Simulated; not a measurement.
Wavefunction ladder for C2H6FNSSi, SMILES `FC(C=S)N[SiH3]`

```xyz
12

F     1.752   -0.059    0.866
C     0.835   -0.332   -0.131
C     0.925   -1.770   -0.565
S     1.648   -2.960    0.224
N    -0.492   -0.047    0.258
Si   -1.171    1.551    0.254
H     1.105    0.309   -0.981
H     0.387   -1.950   -1.499
H    -0.868   -0.735    0.895
H    -2.647    1.402    0.277
H    -0.761    2.398    1.405
H    -0.712    2.194   -1.002
```

The species carries charge 0 and has multiplicity 1. The structure was optimised at the PBE0-D4/def2-TZVP level. It is one conformer, not always the lowest. Frozen core, restricted reference. CBS rows extrapolate triple and quadruple zeta; past MP2 they add the triple-zeta difference.

```csv
basis,HF (Eh),MP2 corr.
def2-TZVPP,-919.68724,-1.07629
def2-QZVPP,-919.71800,-1.16046
```

(1) Estimate the CCSD correlation energy and the (T) correction in each basis where they were run (hartree).

Results:

(1) 
| basis | CCSD corr. | (T) |
| --- | --- | --- |
| def2-TZVPP | -1.12614 | -0.04764 |
| CBS(def2) | -1.27265 | as TZ |

Wall times of runs on this molecule (12 atoms): PBE0-D4/def2-TZVPP single point, 3.3 s; MP2/def2-QZVPP single point, 6.5 s; PBE0-D4/def2-TZVP relaxation, 56 s. They ran on one NVIDIA H100 GPU, with 2 threads of AMD EPYC 7R13. The hosts and some GPUs were shared with other jobs. The program was a development build.
